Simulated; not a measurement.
Reactions of `CN[CH2][SnH3]`.

Program: an electronic-structure code. Geometries: PBE0-D4/def2-TZVP. ΔE: electronic, gas phase. CCSD(T)/CBS adds triple-zeta CCSD(T) − MP2 to the extrapolated MP2 energy (def2 sets, frozen cores). This one scheme is used for every species, atoms too. Functionals use def2-TZVPP. B3LYP here is the variant with VWN-RPA as its local correlation; programs differ in this. Open shells (•) are unrestricted, without spin–orbit coupling. Spin–orbit coupling would lower the free atoms: a little for C; strongly for Sn. Elements past krypton have def2 core potentials. For Br, Se, Sn outer-core shells are correlated without core-valence functions, so the limit isn't a true one: a few kJ/mol of doubt a bond, and 10 to 20 or more in all where bonds break to atoms. Scalar relativity is left out up to krypton. Each species was taken in one conformer, which may not be the lowest.

| reaction | CCSD(T)/CBS(def2) (kcal/mol) |
| --- | --- |
| `CN[CH2][SnH3]` + `[CH3][SnH]([OH])[SH]` → `C[O][SnH]([CH3])[SH]` + `N[CH2][SnH3]` | 8.1 |
| `CN[CH2][SnH3]` + `[AlH2][SH]` → `[AlH2][S][SnH3]` + `CNC` | ? |
| `CN[CH2][SnH3]` → `[CH2]` (triplet) + `N[CH2][SnH3]` | ? |
| `CN[CH2][SnH3]` + NH₃ → `N[CH2][SnH3]` + CH₃NH₂ | ? |
| `CN[CH2][SnH3]` + `FC(F)(F)[SeH]` → `F[C](F)(F)[SnH3]` + `CNC[SeH]` | -0.8 |
| `CN[CH2][SnH3]` + `C#CN` → `C#C[NH][SnH3]` + `CNC` | -7.8 |
| `CN[CH2][SnH3]` + H–F → `CNCF` + `[SnH4]` | 6.2 |
| `CN[CH2][SnH3]` → 2 C• + 9 H• + N• + Sn• | 1014.4 |
| `CN[CH2][SnH3]` + HBr → `[Br][SnH3]` + `CNC` | -31.5 |
| `CN[CH2][SnH3]` + H₂S → `CNCS` + `[SnH4]` | 6.5 |

Task: Fill in the missing values. (Best estimate.)

Result: The calculation gave: `CN[CH2][SnH3]` + `[AlH2][SH]` → `[AlH2][S][SnH3]` + `CNC`: -22.9 kcal/mol; `CN[CH2][SnH3]` → `[CH2]` (triplet) + `N[CH2][SnH3]`: +98.3 kcal/mol; `CN[CH2][SnH3]` + NH₃ → `N[CH2][SnH3]` + CH₃NH₂: +4.8 kcal/mol.

Largest T1 diagnostic: 0.014, for `C#C[NH][SnH3]`.

Wall times of runs on species here (2 to 13 atoms): PBE0-D4/def2-TZVPP single point (22 runs), 0.15 to 6.5 s each on 2 to 4 threads, plus one NVIDIA H100 GPU for one of the runs; PBE0-D4/def2-TZVP vibrational analysis (19 runs), 1.2 s to 3.1 min each on 2 to 4 threads. They ran on various AMD EPYC, Arm Neoverse and Intel Xeon processors (where recorded). Some hosts and some GPUs were shared, and the program was a development build.
